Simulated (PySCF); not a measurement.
Field gradients from PBE0/pcSseg-1 densities (PySCF, non-relativistic) at GFN2-xTB geometries, isolated species, one conformer each; χzz is the principal value of largest magnitude, with Q(14N) = 0.02044 b, Q(17O) = −0.0256 b, Q(35Cl) = −0.0817 b. GFN2-xTB bond lengths can be off by several hundredths of an ångström, more for odd bonds, and the gradients follow them. These gradients aren't converged with respect to the basis.

(1) Rank these 14N sites by the size of the quadrupole coupling, smallest first.
A. The nitrile nitrogen of `C/C(=C\C#N)CCF`
B. The primary amine nitrogen of `C=C=C/C(=C\F)CN`
C. The secondary amine nitrogen of `C=C[C@@H]1C=C[C@H](NC)[SiH2]1`
D. The amide nitrogen of `C[Si@H]1C[Si@H](NC=O)C1`
E. The silicon-bound nitrogen of `CC#C[Si@@H](/C=C\C)NC`
F. N3 (silicon-bound nitrogen) in `[CH3:1][Si@@H:2]1[NH:3][CH2:4][SiH2:5][NH:6]1`

(2) These 17O couplings (χzz in MHz, η) are listed in rising order: (8.689, 0.19); (9.112, 0.07); (13.37, 0.69). Assign them to: the amide oxygen of `C[Si@H]1C[Si@H](NC=O)C1`; the carbonyl oxygen of `O=C[Si@@]1(C[SiH3])CCN1`; the carbonyl oxygen of `Cc1sc(C(=O)Cl)c(C)c1C`.

(3) Rank these 35Cl sites by the size of the quadrupole coupling, smallest first.
A. The chlorine bonded to C of `Cc1sc(C(=O)Cl)c(C)c1C`
B. The vinyl chlorine of `C=N/C(Cl)=C/C(F)(F)F`
C. The chlorine of a CCl3 group of `N#CC[SiH2]C[SiH2]C(Cl)(Cl)Cl`

Results:

(1) D (3.034 MHz), A (4.586 MHz), E (5.012 MHz), F (5.244 MHz), B (5.523 MHz), C (6.004 MHz).

(2) 8.689 MHz, η 0.19: the carbonyl oxygen of `Cc1sc(C(=O)Cl)c(C)c1C`; 9.112 MHz, η 0.07: the amide oxygen of `C[Si@H]1C[Si@H](NC=O)C1`; 13.37 MHz, η 0.69: the carbonyl oxygen of `O=C[Si@@]1(C[SiH3])CCN1`.

(3) A (61.72 MHz), B (72.88 MHz), C (80.05 MHz).

All sites together:

```
nucleus                                                                          site  Vzz (au)     η  χzz (MHz)
    14N                                 the amide nitrogen of C[Si@H]1C[Si@H](NC=O)C1    -0.632  0.62     -3.034
    14N                           the silicon-bound nitrogen of CC#C[Si@@H](/C=C\C)NC    -1.044  0.35     -5.012
    14N                                        the nitrile nitrogen of C/C(=C\C#N)CCF    -0.955  0.10     -4.586
    14N                 the secondary amine nitrogen of C=C[C@@H]1C=C[C@H](NC)[SiH2]1    -1.250  0.10     -6.004
    14N  N3 (silicon-bound nitrogen) in [CH3:1][Si@@H:2]1[NH:3][CH2:4][SiH2:5][NH:6]1    -1.092  0.45     -5.244
    14N                                 the primary amine nitrogen of C=C=C/C(=C\F)CN    -1.150  0.13     -5.523
    17O                                   the amide oxygen of C[Si@H]1C[Si@H](NC=O)C1    -1.515  0.07      9.112
    17O                                the carbonyl oxygen of O=C[Si@@]1(C[SiH3])CCN1    -2.223  0.69      13.37
    17O                                  the carbonyl oxygen of Cc1sc(C(=O)Cl)c(C)c1C    -1.445  0.19      8.689
   35Cl                             the chlorine bonded to C of Cc1sc(C(=O)Cl)c(C)c1C     3.215  0.19     -61.72
   35Cl                                    the vinyl chlorine of C=N/C(Cl)=C/C(F)(F)F     3.796  0.11     -72.88
   35Cl                  the chlorine of a CCl3 group of N#CC[SiH2]C[SiH2]C(Cl)(Cl)Cl     4.170  0.02     -80.05
```

Cost: 10 timed runs behind this (PBE0/pcSseg-1 NMR shielding; inputs of 12 to 22 atoms) took 31 to 98 s of wall time each (median 47 s), on one thread of various Arm Neoverse and Intel Xeon processors (where recorded). Some hosts were shared with other jobs, which can slow a run.
